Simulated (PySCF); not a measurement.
# Vibration and rotation of MgAt

UHF-CCSD(T) constants of MgAt, ²Σ⁺ (doublet), unpaired electrons σ ↑ (Mg def2-SVP, At def2-SVP with ECP60; scalar-relativistic core potentials (PySCF 2.14); masses 23.9850 and 209.9871 u):

```
ωe              : 284.3 cm⁻¹
ωexe            : 0.893 cm⁻¹
Be              : 0.10597 cm⁻¹
αe              : 0.000477 cm⁻¹
D (centrifugal) : 5.89e-08 cm⁻¹
De to Mg + At   : 1.75 eV
```

(1) Give the vibrational terms G(v) and spacings up to v = 6.

(2) How well does the Morse estimate ωe²/(4ωexe) reproduce De, and what is D0?

Correlated steps freeze 5 core orbitals. Correlated levels converge slowly with the basis: in double zeta they bind strong bonds too weakly, by up to about 1 eV, and carry superposition errors of some tenths. Spin–orbit coupling is left out, which matters for elements this heavy, above all for dissociation energies. The state is the lowest determinant that a PBE0 search found; another state may lie lower at other levels.

Results:

(1) G(v) = ωe(v+½) − ωexe(v+½)².

```csv
v,G(v) (cm⁻¹),G(v) − G(v−1),Bv (cm⁻¹)
0,141.9,,0.1057
1,424.4,282.5,0.1053
2,705.2,280.7,0.1048
3,984.1,278.9,0.1043
4,1261.3,277.2,0.1038
5,1536.6,275.4,0.1033
6,1810.2,273.6,0.1029
```

(2) It gives 2.81 eV, 160 % of the computed De. D0 = De − G(0) = 1.75 − 0.02 = 1.73 eV.
